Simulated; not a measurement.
Reactions of `OBCB[SiH3]`.

Computed with an electronic-structure code on PBE0-D4/def2-TZVP structures; ΔE is electronic, products minus reactants. CCSD(T)/CBS adds triple-zeta CCSD(T) − MP2 to the extrapolated MP2 energy (def2 sets, frozen cores). This one scheme is used for every species. DFT in def2-TZVPP. Triplets are unrestricted, without spin–orbit coupling. For Ga outer-core shells are correlated without core-valence functions, which leaves a few kJ/mol of doubt a bond. Scalar relativity is left out up to krypton. One conformer a species, not always the lowest.

```
                                                        reaction  CCSD(T)/CBS(def2) (kJ/mol)
     `OBCB[SiH3]` + `OB(O)[SiH3]` → `OB([SiH3])O[SiH3]` + `BCBO`                           ?
                        `OBCB[SiH3]` + HCl → `[SiH3]BCl` + `CBO`                           ?
       `OBCB[SiH3]` + `BCOC[SiH3]` → `[SiH3]BOC[SiH3]` + `BCCBO`                        -153
                  `OBCB[SiH3]` → `[CH2]` (triplet) + `OBB[SiH3]`                         519
                                `OBCB[SiH3]` → `BCBO` + `[SiH2]`                         222
                               `OBCB[SiH3]` + H₂ → `BCBO` + SiH₄                         -34
               `OBCB[SiH3]` + `N=C=CN` → `N=C=CNB[SiH3]` + `CBO`                        -143
             `OBCB[SiH3]` + `COC(N)O` → `NC(O)O[SiH3]` + `CBCBO`                        -195
                         `OBCB[SiH3]` + H–F → `OBF` + `CB[SiH3]`                           ?
`OBCB[SiH3]` + `[OH][GaH][Cl]` → `[OH][GaH][BH][SiH3]` + `OBCCl`                         206
```

Q: Fill in the missing values. (An estimate is asked.)

A: The calculation gave: `OBCB[SiH3]` + `OB(O)[SiH3]` → `OB([SiH3])O[SiH3]` + `BCBO`: -113.9 kJ/mol; `OBCB[SiH3]` + HCl → `[SiH3]BCl` + `CBO`: -77.9 kJ/mol; `OBCB[SiH3]` + H–F → `OBF` + `CB[SiH3]`: -127.0 kJ/mol.

Largest T1 diagnostic: 0.016, for `N=C=CNB[SiH3]`.

Wall-clock times of runs on species here (2 to 14 atoms): PBE0-D4/def2-TZVPP single point (26 runs), 0.05 to 4.7 s each on 2 to 4 threads; PBE0-D4/def2-TZVP relaxation (26 runs), 0.15 s to 1.9 min each on 2 to 4 threads; PBE0-D4/def2-TZVP vibrational analysis (19 runs), 0.15 s to 3.8 min each on 2 to 4 threads; CCSD(T)/def2-TZVPP single point (26 runs), 0.1 s to 18 min each on 2 to 4 threads, plus one NVIDIA H100 GPU for one of the runs. They ran on various AMD EPYC, Arm Neoverse and Intel Xeon processors (where recorded). Some hosts and some GPUs were shared, and the program was a development build.
